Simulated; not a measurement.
The numbers below are computed, except where a source is named.
Th, configuration [Rn] 6d2 7s2. Level of theory: Dirac Kohn-Sham, BP86, spin-unpolarised, spherical densities, finite nucleus; open shells fill j = l - 1/2 first; Fermi nuclear charge, rms radius 5.7848 fm (a radial shooting solver on a logarithmic mesh with Libxc functionals). Some entries of the table are withheld. Estimate them.

orbital,occ.,eigenvalue (hartree),<r^2> (bohr^2),<1/r> (bohr^-1)
1s1/2,2,-4030.499,0.0002787,117.8
2s1/2,2,-746.6278,0.004120,29.66
2p1/2,2,-720.1322,0.002849,29.64
2p3/2,4,-593.9469,0.004017,22.22
3s1/2,2,-187.0897,0.02664,10.82
3p1/2,2,-174.8930,0.02397,10.73
3p3/2,4,-145.9952,0.03012,8.776
3d3/2,4,(1),0.02267,(2)
3d5/2,6,(3),0.02432,(4)
4s1/2,2,-47.01822,0.1243,4.631
4p1/2,2,-41.53138,0.1243,4.524
4p3/2,4,-34.08449,0.1525,3.851
4d3/2,4,-25.22876,0.1530,3.667
4d5/2,6,-23.85118,0.1621,3.526
4f5/2,6,-12.23955,0.1589,3.248
4f7/2,8,-11.88836,0.1635,3.195
5s1/2,2,-10.34126,0.5451,2.035
5p1/2,2,-8.24791,0.5963,1.924
5p3/2,4,-6.54136,0.7322,1.678
5d3/2,4,-3.46563,0.9482,1.453
5d5/2,6,-3.21447,1.008,1.401
6s1/2,2,-1.66965,2.643,0.8635
6p1/2,2,-1.06636,3.328,0.7642
6p3/2,4,-0.77908,4.276,0.6627
7s1/2,2,-0.16397,18.74,0.3084
6d3/2,2,-0.12421,11.19,0.4204
6d5/2,0,-0.10550,12.55,0.3972
7p1/2,0,-0.06475,31.79,(5)
7p3/2,0,-0.04236,43.10,(6)

Answer. 
(1) 3d3/2 eigenvalue (hartree): -126.2571
(2) 3d3/2 <1/r> (bohr^-1): 8.679
(3) 3d5/2 eigenvalue (hartree): -120.3265
(4) 3d5/2 <1/r> (bohr^-1): 8.275
(5) 7p1/2 <1/r> (bohr^-1): 0.2364
(6) 7p3/2 <1/r> (bohr^-1): 0.2032

Timing: the calculation behind this took 0.26 s (wall time) on one thread (processor not recorded).
